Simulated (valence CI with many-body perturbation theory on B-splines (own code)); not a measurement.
## Run record, Lr⁵³⁺

Computed by valence CI with perturbative core correlation (CI+MBPT): four valence electrons over a frozen Dirac-Fock core [Kr] 4d10, radial functions for each j: 7 s, 7 p, 7 d, 7 f, 4 g, 2 h, with the one-electron correlation potential Σ1 (screened to all orders), the two-electron term Σ2, the three-electron term Σ3, Breit, model QED; selected single and double excitations, second order for the rest, scaled by the run's own slope (own B-spline code, finite nucleus).

Command, and the settings that its task file holds:

```sh
python run_cv.py task.json out
```

```
atom Lr  Z=103  mass_number=266  rms_radius_fm=5.9465
core [Kr] 4d10
valence 4f4
avg = 1
basis = M
beyond = 1
breit = 1
cap = 32000
capref = 2200
cscale = 1
de = 0.0
dress = 0
eps = 2e-08
extrap = 1
h = 0.27
hh = 1
l2 = 3
lcore = 6
maxit = 60
n2 = 5
natural = 1
nlev = 190
nno = [4, 4, 4, 5, 3, 2]
nroot = 40
nsp = [3, 3, 3, 2, 1, 0]
pt2 = 1
qed = 1
rpa = 1
s1 = 1
s2 = 1
s3 = 1
screen = 1
tol = 2e-05
whole = 1
```

**Question.** Roughly how long does this run take on one core of Intel(R) Xeon(R) Processor @ 2.30GHz, and how much memory?

**Answer.** 2.4 min on 1 thread of Intel(R) Xeon(R) Processor @ 2.30GHz, with other jobs on the host, peak memory 1.3 GiB.

Log. The first blocks belong to the next ion, which gives the ionisation energy. Fields: 2J, parity (1 odd), roots, reference size, generating configurations, candidates as configurations/state functions, variational space P, stored matrix elements, Davidson steps; e2 is the range of second-order energies in hartree. The first line gives the box (bohr), its intervals, the orbitals and the steps of their self-consistent field. Window is the range of levels sought, series limit the energy at which the first omitted orbital would enter, core excitation an estimate of the first excitation out of the core, left out the lowest levels not solved, and shifts from estimates the range by which levels moved from their first estimate, all in cm⁻¹.

```
rmax 2.8 intervals 56 orbitals 61 references ['4f4', '4f3 5s', '4f3 5p', '4f3 5d', '4f2 5s2'] scf 3 t 1.2
2J=9 par=1 roots 2 ref 39 generators 3 cand 1808/6103 P 787/2594 nnz 2.2e+06 it 4
2J=9 par=1 roots 2 ref 39 generators 4 cand 1037/3548 P 1227/4089 nnz 4.7e+06 it 4
   second order: generators 7 cand 2297/7672 e2 -0.00002 -0.00000
2J=3 par=1 roots 2 ref 33 generators 3 cand 1794/4745 P 947/2504 nnz 1.9e+06 it 4
2J=3 par=1 roots 2 ref 33 generators 4 cand 863/2274 P 1357/3653 nnz 3.7e+06 it 3
   second order: generators 7 cand 2139/5503 e2 -0.00001 -0.00000
2J=5 par=1 roots 2 ref 42 generators 3 cand 1863/6114 P 904/3066 nnz 2.8e+06 it 4
2J=5 par=1 roots 2 ref 42 generators 4 cand 976/3090 P 1355/4531 nnz 5.6e+06 it 4
   second order: generators 7 cand 2281/7272 e2 -0.00001 -0.00001
reference levels 1472, estimated 271, window 4767080 1/cm; series limit 14586295, core excitation 2979425
2J=8 par=0 roots 20 ref 137 generators 8 cand 4387/42903 P 447/6399 nnz 8.6e+06 it 5
2J=8 par=0 roots 20 ref 137 generators 8 cand 4157/39137 P 2431/27827 nnz 1.5e+08 it 9
   second order: generators 12 cand 8100/95405 e2 -0.00026 -0.00002
2J=4 par=0 roots 18 ref 116 generators 8 cand 4318/34356 P 611/6397 nnz 8.3e+06 it 7
2J=4 par=0 roots 18 ref 116 generators 9 cand 4861/39678 P 2993/26810 nnz 1.2e+08 it 7
   second order: generators 11 cand 4190/40022 e2 -0.00009 -0.00000
2J=0 par=0 roots 7 ref 30 generators 6 cand 3211/6251 P 2803/6228 nnz 6e+06 it 4
2J=0 par=0 roots 7 ref 30 generators 7 cand 3098/6953 P 3451/7535 nnz 8.2e+06 it 4
   second order: generators 12 cand 5731/16756 e2 -0.00003 -0.00000
2J=10 par=0 roots 15 ref 120 generators 6 cand 4295/39391 P 448/6374 nnz 9e+06 it 5
2J=10 par=0 roots 15 ref 120 generators 7 cand 4065/35637 P 2465/26975 nnz 1.4e+08 it 7
   second order: generators 8 cand 3754/32321 e2 -0.00015 -0.00002
2J=2 par=0 roots 8 ref 72 generators 6 cand 4081/21843 P 967/6400 nnz 8.3e+06 it 5
2J=2 par=0 roots 8 ref 72 generators 7 cand 4397/24251 P 2932/17667 nnz 5.2e+07 it 5
   second order: generators 11 cand 6646/46787 e2 -0.00005 -0.00001
2J=12 par=0 roots 14 ref 100 generators 6 cand 4111/33010 P 479/6397 nnz 9.5e+06 it 5
2J=12 par=0 roots 14 ref 100 generators 7 cand 3845/29200 P 2739/26312 nnz 1.3e+08 it 7
   second order: generators 9 cand 5713/65379 e2 -0.00012 -0.00001
2J=14 par=0 roots 8 ref 70 generators 5 cand 3667/24750 P 616/6379 nnz 9.1e+06 it 4
...
2J=16 par=1 roots 2 ref 25 generators 3 cand 2100/12936 P 2243/13343 nnz 3.2e+07 it 4
   second order: generators 6 cand 3871/27037 e2 -0.00003 -0.00002
2J=0 par=1 roots 2 ref 22 generators 2 cand 2926/6108 P 1991/4329 nnz 3.1e+06 it 4
2J=0 par=1 roots 2 ref 22 generators 2 cand 2173/4300 P 2646/5916 nnz 5.5e+06 it 4
   second order: generators 6 cand 4848/12602 e2 -0.00002 -0.00001
2J=18 par=1 roots 1 ref 12 generators 1 cand 1605/8746 P 981/4792 nnz 4.6e+06 it 4
2J=18 par=1 roots 1 ref 12 generators 1 cand 1240/6465 P 1432/7379 nnz 1.1e+07 it 4
   second order: generators 3 cand 3074/17291 e2 -0.00003 -0.00003
left out: unestimated 6995652, estimated 5092812, shifts from estimates -29 to 55
operators 4.8
```

The Davidson iterations converged.

The last digits are not significant, and no measured levels were compared; by estimate large intervals hold to a few tenths of a per cent, small ones and those within an open d or f shell to about a per cent. The list stops below the first excitations out of the core.

- Valence energy: -466.5794 hartree
- Ionisation energy: 3035.3 eV (NIST: 2960 ± 150 eV (theoretical))
- Reference configurations for the orbitals: 4f4, 4f3 5s, 4f3 5p, 4f3 5d, 4f2 5s2
- Radial orbitals: 61
- Box radius: 2.765 bohr
- Largest variational space: 27827
- Lowest levels: (4f5/2^4) J=4 0.000, (4f5/2^4) J=2 6.515, (4f5/2^4) J=0 20.663, (4f5/2^3 4f7/2) J=5 [a] 23.212, (4f5/2^3 4f7/2) J=4 [a] 26.987, (4f5/2^3 4f7/2) J=1 [a] 28.560, (4f5/2^3 4f7/2) J=6 [a] 29.080, (4f5/2^3 4f7/2) J=7 30.064, (4f5/2^3 4f7/2) J=3 [a] 30.363, (4f5/2^3 4f7/2) J=8 30.713, (4f5/2^3 4f7/2) J=2 [a] 30.815, (4f5/2^3 4f7/2) J=3 [b] 31.681, (4f5/2^3 4f7/2) J=2 [b] 33.243, (4f5/2^3 4f7/2) J=5 [b] 35.754 eV

Levels are named by their leading jj configuration (3d3/2^4 stands for four electrons in 3d with j = 3/2), which in mixed levels can hold well under half, so a name can repeat and another be missing. Letters in brackets count levels of one name in rising energy.
